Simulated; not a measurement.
The thorium ion Th+, configuration [Rn] 6d1 7s1.5 7p0.5 (fractional occupations, a model configuration).

All-electron calculation, scalar-relativistic Kohn-Sham, PW91, spin-polarised, spherical densities, finite nucleus; open shells are filled with parallel spins first (spin-orbit coupling, left out, can overturn this in heavy ions); Fermi nuclear charge, rms radius 5.7848 fm. Program: a radial shooting solver on a logarithmic mesh with Libxc functionals.

Energy parts (eV):
part                       energy
total                  -719342.77
kinetic                 837540.99
electron-nucleus      -1812455.91
Hartree                 267958.38
exchange-correlation    -12386.24

Orbitals (lengths in bohr, moments of r in powers of bohr; r(max) is where P^2 peaks; r(90%) holds 90 % of the orbital's charge):
orbital  occ.  eigenvalue (eV)  r(90%)   <1/r>    r(max)
1s up       1        -109926.2  0.0261   117.9  0.008453
1s down     1        -109926.2  0.0261   117.9  0.008453
2s up       1        -20393.67  0.0924   27.78   0.04996
2s down     1        -20393.65  0.0924   27.78   0.04996
2p up       3        -17081.12  0.0897   23.49   0.04243
2p down     3        -17081.10  0.0897   23.49   0.04243
3s up       1        -5117.840   0.224   10.26    0.1412
3s down     1        -5117.829   0.224   10.26    0.1412
3p up       3        -4192.365   0.234   9.045    0.1434
3p down     3        -4192.354   0.234   9.045    0.1434
3d up       5        -3358.959   0.220   8.413    0.1171
3d down     5        -3358.943   0.220   8.413    0.1171
4s up       1        -1292.783   0.475   4.469    0.3150
4s down     1        -1292.762   0.475   4.469    0.3150
4p up       3        -989.9939   0.515   3.953    0.3355
4p down     3        -989.9737   0.515   3.953    0.3355
4d up       5        -675.0009   0.549   3.570    0.3390
4d down     5        -674.9774   0.549   3.570    0.3390
4f up       7        -337.7575   0.576   3.221    0.2962
4f down     7        -337.7323   0.576   3.221    0.2962
5s up       1        -291.1561   0.985   1.994    0.6598
5s down     1        -291.0912   0.985   1.994    0.6598
5p up       3        -198.8226    1.12   1.725    0.7325
5p down     3        -198.7589    1.12   1.725    0.7325
5d up       5         -99.1310    1.35   1.421    0.8340
5d down     5         -99.0600    1.35   1.421    0.8340
6s up       1         -54.0657    2.17  0.8574     1.412
6s down     1         -53.7836    2.16  0.8604     1.410
6p up       3         -31.4699    2.68  0.6921     1.674
6p down     3         -30.9757    2.65  0.6973     1.669
7s up       1         -10.9189    5.21  0.3429     3.335
6d up       1         -10.4268    4.24  0.4492     2.349
7s down   0.5          -9.8887    5.31  0.3404     3.323
6d down     0          -9.5228    4.21  0.4552     2.318
7p up     0.5          -6.5679    6.80  0.2643     4.244
7p down     0          -5.7198    7.03  0.2545     4.316
7d up       0          -2.7155    10.9  0.1642     7.303

The highest occupied level is 7p up at -6.568 eV. The configuration is held as typed, so some empty levels lie below it. The density falls to 0.001 e/bohr^3 at r = 5.20 bohr. The spin density at the nucleus is 80.50 e/bohr^3 (1s 0.19, 2s -0.22, 3s 0.05, 4s 0.26, 5s -0.08, 6s -9.67, 7s 89.97). Spin moment in Bohr magnetons: 2. The electron density at the nucleus is 5.728e+06 e/bohr^3 (large components only). Summed over all electrons, <r^2> = 93.31 bohr^2, which gives a Langevin (diamagnetic) susceptibility term of -73.9 x 10^-6 cm^3/mol.

Timing: the run behind this needed 0.47 s on one thread of Arm Neoverse N1. The host was shared, so the time is rough.
